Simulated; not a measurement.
A geometry relaxed with B3LYP-D3(BJ)/def2-TZVP, charge 0, multiplicity 1:

```xyz
5

B     -0.6093     0.0059    -0.0294
C      0.9102    -0.0089     0.0443
N      2.0634    -0.0201     0.0998
H     -1.1723     1.0478    -0.0509
H     -1.1919    -1.0248    -0.0638
```

Write the SMILES and the bond lengths and angles.

`BC#N`
Bond lengths (Å): B1–C2 1.521, B1–H4 1.184, B1–H5 1.184, C2–N3 1.155. Bond angles (°): C2–B1–H4 119.0, C2–B1–H5 119.0, H4–B1–H5 122.1, B1–C2–N3 180.0.
